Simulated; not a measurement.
**Telling isomers of F2GeH2Si apart by their spectra**

These gas-phase data were calculated for one isomer of F2GeH2Si at r2SCAN-D4/def2-SVP (harmonic, unscaled wavenumbers; equilibrium rotational constants with average atomic masses):

```
rotational constants            : 6.444, 1.753, 1.493 GHz
all wavenumbers above 1500 cm⁻¹ : 2214, 1926
```

Candidates:

(1) `F[SiH](F)[GeH]`, a singlet
(2) `F[SiH2][Ge][F]`, a singlet

Which structure fits?

Candidate (1). 1 mode lies between 2000 and 2380 cm⁻¹, one for each Si–H bond, while (2) has 2.

The same quantities for all candidates:

```tsv
	rotational constants (GHz)	wavenumbers above 1500 cm⁻¹	E above the lowest, r2SCAN-D4/def2-SVP (kcal/mol)
(1)	6.444, 1.753, 1.493	2214, 1926	0.0
(2)	7.928, 1.73, 1.444	2194, 2179	8.3
```

Harmonic stretches to hydrogen usually lie a few per cent above observed fundamentals. Each candidate is one conformer. Programs: an electronic-structure code.

Cost: 4 timed runs behind this (inputs of 6 atoms) took 20 to 43 s of wall time each, on 2 threads of Intel Xeon Platinum 8488C (Sapphire Rapids). The hosts were shared with other jobs. The program was a development build.
